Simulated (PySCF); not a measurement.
PySCF input file for C4H7FO2, SMILES C(=C)(F)OCCO, PBE/def2-TZVP. Coordinates come from a B3LYP-D3(BJ)/def2-SVP optimisation. This is a generated structure with no PubChem entry under its InChIKey; it may be hypothetical. The values are those of a single conformer.

```python
import numpy as np
from pyscf import gto, scf, dft, lo
from pyscf.data import radii
from pyscf.prop.polarizability import rks as pol

mol = gto.M(
    atom='''
    C     2.37027272    0.59459275   -0.57410092
    C     1.43165865    0.01365131    0.17097261
    F     1.71988091   -0.98781918    1.01707835
    O     0.14295153    0.36396017    0.20746113
    C    -0.83662012   -0.69009173    0.16332829
    C    -2.18728178   -0.00881465    0.08903822
    O    -2.31280458    0.78463058   -1.06324541
    H     2.09126728    1.38214712   -1.27183828
    H     3.41287334    0.30046172   -0.46431297
    H    -0.75322240   -1.32546708    1.05946327
    H    -0.66203146   -1.30466272   -0.73704822
    H    -2.97286089   -0.78063997    0.05204725
    H    -2.34092892    0.57672774    1.01878038
    H    -1.56337765    1.39705382   -1.05995152
    ''',
    basis='def2-TZVP',
    charge=0,
    spin=0,
    max_memory=1600,
    verbose=4,
)
mf = dft.RKS(mol, xc='pbe').density_fit(auxbasis='def2-universal-jkfit')
mf.grids.level = 3
mf.conv_tol = 1e-10
mf.max_cycle = 100
mf.kernel()
mf.analyze()

# [left out here: the lines that compute and print the populations, bond orders and multipoles]
```

Output:

```
[...]
MO #254 energy= 22.0784280392449   occ= 0
MO #255 energy= 22.1686275486601   occ= 0
MO #256 energy= 22.7434184254312   occ= 0
MO #257 energy= 43.3478128217869   occ= 0
MO #258 energy= 43.7863346616931   occ= 0
MO #259 energy= 56.7411391002319   occ= 0
 ** Mulliken pop on meta-lowdin orthogonal AOs  **
 ** Mulliken pop  **
pop of  0 C 1s            1.99985
pop of  0 C 2s            1.01848
pop of  0 C 3s            0.00428
pop of  0 C 4s            0.00088
pop of  0 C 5s            0.00009
pop of  0 C 2px           1.09284
pop of  0 C 2py           1.13321
pop of  0 C 2pz           1.10750
pop of  0 C 3px           0.00603
pop of  0 C 3py           0.00658
pop of  0 C 3pz           0.00614
pop of  0 C 4px           0.00095
pop of  0 C 4py           0.00067
pop of  0 C 4pz           0.00069
pop of  0 C 3dxy          0.00144
pop of  0 C 3dyz          0.00186
pop of  0 C 3dz^2         0.00055
pop of  0 C 3dxz          0.00165
pop of  0 C 3dx2-y2       0.00110
pop of  0 C 4dxy          0.00010
pop of  0 C 4dyz          0.00025
pop of  0 C 4dz^2         0.00023
pop of  0 C 4dxz          0.00008
pop of  0 C 4dx2-y2       0.00041
pop of  0 C 4f-3          0.00042
pop of  0 C 4f-2          0.00049
pop of  0 C 4f-1          0.00040
pop of  0 C 4f+0          0.00023
pop of  0 C 4f+1          0.00037
pop of  0 C 4f+2          0.00061
pop of  0 C 4f+3          0.00033
pop of  1 C 1s            1.99986
pop of  1 C 2s            0.87360
pop of  1 C 3s            0.00834
pop of  1 C 4s            0.00091
pop of  1 C 5s            0.00022
pop of  1 C 2px           0.85627
pop of  1 C 2py           0.86028
pop of  1 C 2pz           0.91774
pop of  1 C 3px           0.00973
pop of  1 C 3py           0.00861
pop of  1 C 3pz           0.00659
pop of  1 C 4px           0.00125
pop of  1 C 4py           0.00049
pop of  1 C 4pz           0.00043
pop of  1 C 3dxy          0.00320
pop of  1 C 3dyz          0.00182
pop of  1 C 3dz^2         0.00361
pop of  1 C 3dxz          0.00429
pop of  1 C 3dx2-y2       0.00236
pop of  1 C 4dxy          0.00039
pop of  1 C 4dyz          0.00034
pop of  1 C 4dz^2         0.00017
pop of  1 C 4dxz          0.00016
pop of  1 C 4dx2-y2       0.00056
pop of  1 C 4f-3          0.00044
pop of  1 C 4f-2          0.00079
pop of  1 C 4f-1          0.00054
pop of  1 C 4f+0          0.00049
pop of  1 C 4f+1          0.00046
pop of  1 C 4f+2          0.00061
pop of  1 C 4f+3          0.00040
pop of  2 F 1s            1.99995
pop of  2 F 2s            1.83406
pop of  2 F 3s            0.00458
pop of  2 F 4s            0.00064
pop of  2 F 5s            0.00003
pop of  2 F 2px           1.92785
pop of  2 F 2py           1.70529
pop of  2 F 2pz           1.76235
pop of  2 F 3px           0.00337
pop of  2 F 3py           0.00179
pop of  2 F 3pz           0.00184
pop of  2 F 4px           0.00013
pop of  2 F 4py           0.00015
pop of  2 F 4pz           0.00014
pop of  2 F 3dxy          0.00100
pop of  2 F 3dyz          0.00292
pop of  2 F 3dz^2         0.00106
pop of  2 F 3dxz          0.00080
pop of  2 F 3dx2-y2       0.00133
pop of  2 F 4dxy          0.00013
pop of  2 F 4dyz          0.00036
pop of  2 F 4dz^2         0.00008
pop of  2 F 4dxz          0.00010
pop of  2 F 4dx2-y2       0.00013
pop of  2 F 4f-3          0.00003
pop of  2 F 4f-2          0.00006
pop of  2 F 4f-1          0.00009
pop of  2 F 4f+0          0.00004
pop of  2 F 4f+1          0.00001
pop of  2 F 4f+2          0.00010
pop of  2 F 4f+3          0.00003
pop of  3 O 1s            1.99993
pop of  3 O 2s            1.59096
pop of  3 O 3s            0.00535
pop of  3 O 4s            0.00060
pop of  3 O 5s            0.00004
pop of  3 O 2px           1.27479
pop of  3 O 2py           1.59719
pop of  3 O 2pz           1.83075
pop of  3 O 3px           0.00456
pop of  3 O 3py           0.00355
pop of  3 O 3pz           0.00550
pop of  3 O 4px           0.00026
pop of  3 O 4py           0.00023
pop of  3 O 4pz           0.00025
pop of  3 O 3dxy          0.00265
pop of  3 O 3dyz          0.00145
pop of  3 O 3dz^2         0.00275
pop of  3 O 3dxz          0.00057
pop of  3 O 3dx2-y2       0.00232
pop of  3 O 4dxy          0.00014
pop of  3 O 4dyz          0.00008
pop of  3 O 4dz^2         0.00030
pop of  3 O 4dxz          0.00009
pop of  3 O 4dx2-y2       0.00008
pop of  3 O 4f-3          0.00022
pop of  3 O 4f-2          0.00001
pop of  3 O 4f-1          0.00013
pop of  3 O 4f+0          0.00017
pop of  3 O 4f+1          0.00024
pop of  3 O 4f+2          0.00007
pop of  3 O 4f+3          0.00024
pop of  4 C 1s            1.99986
pop of  4 C 2s            1.01782
pop of  4 C 3s            0.00338
pop of  4 C 4s            0.00112
pop of  4 C 5s            0.00009
pop of  4 C 2px           0.91075
pop of  4 C 2py           0.92436
pop of  4 C 2pz           1.14589
pop of  4 C 3px           0.00444
pop of  4 C 3py           0.00559
pop of  4 C 3pz           0.00407
pop of  4 C 4px           0.00060
pop of  4 C 4py           0.00054
pop of  4 C 4pz           0.00068
pop of  4 C 3dxy          0.00196
pop of  4 C 3dyz          0.00245
pop of  4 C 3dz^2         0.00191
pop of  4 C 3dxz          0.00170
pop of  4 C 3dx2-y2       0.00118
pop of  4 C 4dxy          0.00029
pop of  4 C 4dyz          0.00017
pop of  4 C 4dz^2         0.00022
pop of  4 C 4dxz          0.00025
pop of  4 C 4dx2-y2       0.00040
pop of  4 C 4f-3          0.00042
pop of  4 C 4f-2          0.00006
pop of  4 C 4f-1          0.00128
pop of  4 C 4f+0          0.00004
pop of  4 C 4f+1          0.00017
pop of  4 C 4f+2          0.00007
pop of  4 C 4f+3          0.00017
pop of  5 C 1s            1.99986
pop of  5 C 2s            0.99097
pop of  5 C 3s            0.00365
pop of  5 C 4s            0.00075
pop of  5 C 5s            0.00007
pop of  5 C 2px           1.04657
pop of  5 C 2py           1.01368
pop of  5 C 2pz           0.91674
pop of  5 C 3px           0.00544
pop of  5 C 3py           0.00482
pop of  5 C 3pz           0.00630
pop of  5 C 4px           0.00037
pop of  5 C 4py           0.00045
pop of  5 C 4pz           0.00052
pop of  5 C 3dxy          0.00213
pop of  5 C 3dyz          0.00198
pop of  5 C 3dz^2         0.00356
pop of  5 C 3dxz          0.00140
pop of  5 C 3dx2-y2       0.00142
pop of  5 C 4dxy          0.00031
pop of  5 C 4dyz          0.00024
pop of  5 C 4dz^2         0.00010
pop of  5 C 4dxz          0.00027
pop of  5 C 4dx2-y2       0.00032
pop of  5 C 4f-3          0.00049
pop of  5 C 4f-2          0.00012
pop of  5 C 4f-1          0.00113
pop of  5 C 4f+0          0.00008
pop of  5 C 4f+1          0.00009
pop of  5 C 4f+2          0.00008
pop of  5 C 4f+3          0.00018
pop of  6 O 1s            1.99993
pop of  6 O 2s            1.63858
pop of  6 O 3s            0.00511
pop of  6 O 4s            0.00066
pop of  6 O 5s            0.00004
pop of  6 O 2px           1.67810
pop of  6 O 2py           1.57578
pop of  6 O 2pz           1.58837
pop of  6 O 3px           0.00519
pop of  6 O 3py           0.00717
pop of  6 O 3pz           0.00532
pop of  6 O 4px           0.00029
pop of  6 O 4py           0.00015
pop of  6 O 4pz           0.00008
pop of  6 O 3dxy          0.00316
pop of  6 O 3dyz          0.00216
pop of  6 O 3dz^2         0.00240
pop of  6 O 3dxz          0.00215
pop of  6 O 3dx2-y2       0.00131
pop of  6 O 4dxy          0.00018
pop of  6 O 4dyz          0.00013
pop of  6 O 4dz^2         0.00010
pop of  6 O 4dxz          0.00018
pop of  6 O 4dx2-y2       0.00009
pop of  6 O 4f-3          0.00028
pop of  6 O 4f-2          0.00009
pop of  6 O 4f-1          0.00031
pop of  6 O 4f+0          0.00002
pop of  6 O 4f+1          0.00005
pop of  6 O 4f+2          0.00007
pop of  6 O 4f+3          0.00013
pop of  7 H 1s            0.84783
pop of  7 H 2s            0.00519
pop of  7 H 3s            0.00272
pop of  7 H 2px           0.00008
pop of  7 H 2py           0.00053
pop of  7 H 2pz           0.00048
pop of  8 H 1s            0.84691
pop of  8 H 2s            0.00528
pop of  8 H 3s            0.00277
pop of  8 H 2px           0.00066
pop of  8 H 2py           0.00023
pop of  8 H 2pz           0.00020
pop of  9 H 1s            0.87140
pop of  9 H 2s            0.00518
pop of  9 H 3s            0.00295
pop of  9 H 2px           0.00025
pop of  9 H 2py           0.00034
pop of  9 H 2pz           0.00055
pop of  10 H 1s           0.87804
pop of  10 H 2s           0.00550
pop of  10 H 3s           0.00300
pop of  10 H 2px          0.00021
pop of  10 H 2py          0.00030
pop of  10 H 2pz          0.00057
pop of  11 H 1s           0.86404
pop of  11 H 2s           0.00466
pop of  11 H 3s           0.00272
pop of  11 H 2px          0.00056
pop of  11 H 2py          0.00031
pop of  11 H 2pz          0.00009
pop of  12 H 1s           0.89204
pop of  12 H 2s           0.00471
pop of  12 H 3s           0.00275
pop of  12 H 2px          0.00012
pop of  12 H 2py          0.00058
pop of  12 H 2pz          0.00050
pop of  13 H 1s           0.64458
pop of  13 H 2s           0.00796
pop of  13 H 3s           0.00618
pop of  13 H 2px          0.00134
pop of  13 H 2py          0.00134
pop of  13 H 2pz          0.00128
 [note: PySCF takes these on meta-Lowdin orbitals]
 ** Mulliken atomic charges  **
charge of    0C =     -0.38870
charge of    1C =      0.43506
charge of    2F =     -0.25041
charge of    3O =     -0.32546
charge of    4C =     -0.03192
charge of    5C =     -0.00411
charge of    6O =     -0.51757
charge of    7H =      0.14316
charge of    8H =      0.14396
charge of    9H =      0.11933
charge of   10H =      0.11239
charge of   11H =      0.12763
charge of   12H =      0.09930
charge of   13H =      0.33732
Dipole moment(X, Y, Z, Debye):  0.01639, -0.36710,  0.43562
Mulliken charges [-0.357   0.2847 -0.1588 -0.231  -0.0925 -0.0099 -0.4121  0.1258  0.1338
  0.1157  0.1039  0.1043  0.0921  0.3013] spin [0. 0. 0. 0. 0. 0. 0. 0. 0. 0. 0. 0. 0. 0.]
lowdin charges [-0.2436 -0.4979  0.2095  0.2706 -0.3105 -0.3799 -0.0127  0.135   0.1348
  0.1314  0.1306  0.137   0.1222  0.1733] spin [0. 0. 0. 0. 0. 0. 0. 0. 0. 0. 0. 0. 0. 0.]
meta_lowdin charges [-0.3887  0.4351 -0.2504 -0.3255 -0.0319 -0.0041 -0.5176  0.1432  0.144
  0.1193  0.1124  0.1276  0.0993  0.3373] spin [0. 0. 0. 0. 0. 0. 0. 0. 0. 0. 0. 0. 0. 0.]
IAO charges [-0.4473  0.4473 -0.2605 -0.3273 -0.0907 -0.0569 -0.5432  0.1726  0.1733
  0.149   0.1428  0.1579  0.1276  0.3554] spin [0. 0. 0. 0. 0. 0. 0. 0. 0. 0. 0. 0. 0. 0.]
bond order C1-C2: Mayer 1.852, Wiberg (Lowdin) 2.096
bond order C1-F3: Mayer 0.020, Wiberg (Lowdin) 0.182
bond order C2-F3: Mayer 1.089, Wiberg (Lowdin) 1.730
bond order C1-O4: Mayer 0.048, Wiberg (Lowdin) 0.206
bond order C2-O4: Mayer 1.188, Wiberg (Lowdin) 1.664
bond order F3-O4: Mayer -0.006, Wiberg (Lowdin) 0.102
bond order C2-C5: Mayer 0.023, Wiberg (Lowdin) 0.195
bond order O4-C5: Mayer 0.899, Wiberg (Lowdin) 1.339
bond order O4-C6: Mayer -0.014, Wiberg (Lowdin) 0.125
bond order C5-C6: Mayer 1.020, Wiberg (Lowdin) 1.282
bond order C5-O7: Mayer 0.046, Wiberg (Lowdin) 0.136
bond order C6-O7: Mayer 1.054, Wiberg (Lowdin) 1.632
bond order C1-H8: Mayer 0.939, Wiberg (Lowdin) 0.879
bond order C2-H8: Mayer 0.023, Wiberg (Lowdin) 0.131
bond order C1-H9: Mayer 0.945, Wiberg (Lowdin) 0.881
bond order C2-H9: Mayer 0.016, Wiberg (Lowdin) 0.129
bond order C5-H10: Mayer 0.945, Wiberg (Lowdin) 0.869
bond order C5-H11: Mayer 0.938, Wiberg (Lowdin) 0.866
bond order C6-H12: Mayer 0.938, Wiberg (Lowdin) 0.865
bond order C6-H13: Mayer 0.944, Wiberg (Lowdin) 0.869
bond order C6-H14: Mayer 0.012, Wiberg (Lowdin) 0.104
bond order O7-H14: Mayer 0.887, Wiberg (Lowdin) 1.008
dipole / D [ 0.0164 -0.3671  0.4356] traceless quadrupole (Buckingham) / D A [[-2.2585  5.0599 -7.4977]
 [ 5.0599  3.6374 -1.2615]
 [-7.4977 -1.2615 -1.3789]]
ESP charges [-0.7778  0.453  -0.1592 -0.2103 -0.1106  0.0802 -0.5437  0.2608  0.2708
  0.0936  0.115   0.1023  0.0473  0.3784]
Isotropic polarizability 61.4442809403
Polarizability anisotropy 23.3451236693
 [note: both in bohr^3. This anisotropy uses only the diagonal elements in the input frame; it leaves out xy = 5.91, xz = -5.76 and yz = -7.14, so the true, rotation-invariant anisotropy is larger]
```

The calculation finished and met its thresholds.
